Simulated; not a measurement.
`CCCCCCCC#N` and `CCCCCCCC=O` differ in one atom or group.

PBE0-D4/def2-TZVP geometries, multiplicity 1. Each molecule was computed in one conformer, which needn't be the lowest.

```json
{"property": "size of the dipole moment (ωB97M-V/def2-TZVPP) / D", "`CCCCCCCC#N`": "4.48"}
{"property": "size of the dipole moment (PBE/def2-TZVPP) / D", "`CCCCCCCC#N`": "4.46"}
{"property": "HOMO energy (ωB97M-V/def2-TZVPP) / eV", "`CCCCCCCC#N`": "-11.34"}
{"property": "HOMO energy (PBE/def2-TZVPP) / eV", "`CCCCCCCC#N`": "-7.71"}
{"property": "LUMO energy (ωB97M-V/def2-TZVPP) / eV", "`CCCCCCCC#N`": "2.17"}
{"property": "HOMO energy (PBE0/def2-TZVPP) / eV", "`CCCCCCCC#N`": "-9.05"}
```

Question: What does the change do to each property? (Best estimate.)

Answer: Computed: 
```tsv
property	`CCCCCCCC=O`	shift
size of the dipole moment (ωB97M-V/def2-TZVPP) / D	2.83	-1.65
size of the dipole moment (PBE/def2-TZVPP) / D	2.71	-1.75
HOMO energy (ωB97M-V/def2-TZVPP) / eV	-9.71	1.63
HOMO energy (PBE/def2-TZVPP) / eV	-5.70	2.01
LUMO energy (ωB97M-V/def2-TZVPP) / eV	1.67	-0.50
HOMO energy (PBE0/def2-TZVPP) / eV	-7.29	1.76
```

With PBE0 the HOMO rises by 1.76 eV and the LUMO falls by 1.29 eV, so the gap narrows by about 3.05 eV. PBE moves the HOMO by 2.01 eV and ωB97M-V by 1.63 eV. Dipoles are sizes alone; their direction can turn.

Positive LUMOs are unbound, so they and the gaps depend on the basis.

Wall times of runs on species here (24 to 25 atoms): PBE0-D4/def2-TZVPP single point (2 runs), 4 to 16 s each; B97M-V/def2-TZVPP single point (2 runs), 5.5 to 19 s each; wB97M-V/def2-TZVPP single point (2 runs), 10 to 23 s each; PBE0-D4/def2-TZVP relaxation (2 runs), 48 to 50 s each. They ran on one NVIDIA H100 GPU, with 4 to 5 threads of AMD EPYC 7R13. The hosts and some GPUs were shared, and the program was a development build.
